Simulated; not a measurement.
Species: Kr III. Configuration: [Ar] 3d10 4s2 4p3 5s1 (not the ground configuration). Calculated with a radial shooting solver on a logarithmic mesh with Libxc functionals: Dirac Kohn-Sham, BLYP, spin-unpolarised, spherical densities, finite nucleus; open shells fill j = l - 1/2 first; Fermi nuclear charge, rms radius 4.1884 fm.

Spin-orbit splittings of the eigenvalues, e(l+1/2) - e(l-1/2), with zeta = 2 splitting/(2l+1) and mean radii in bohr:

| shell | occ. | splitting (eV) | zeta (eV) | <r> j=l-1/2 | <r> j=l+1/2 |
|---|---|---|---|---|---|
| 2p | 6 | 53.88 | 35.92 | 0.1573 | 0.1613 |
| 3p | 6 | 7.939 | 5.293 | 0.5331 | 0.5436 |
| 3d | 10 | 1.310 | 0.5238 | 0.5518 | 0.5556 |
| 4p | 3 | 0.8768 | 0.5845 | 1.668 | 1.697 |
| 4d | 0 | 0.07056 | 0.02822 | 2.526 | 2.538 |
| 5p | 0 | 0.1572 | 0.1048 | 4.227 | 4.278 |

Cost: the calculation behind this took 0.17 s of wall time on one thread (processor not recorded).
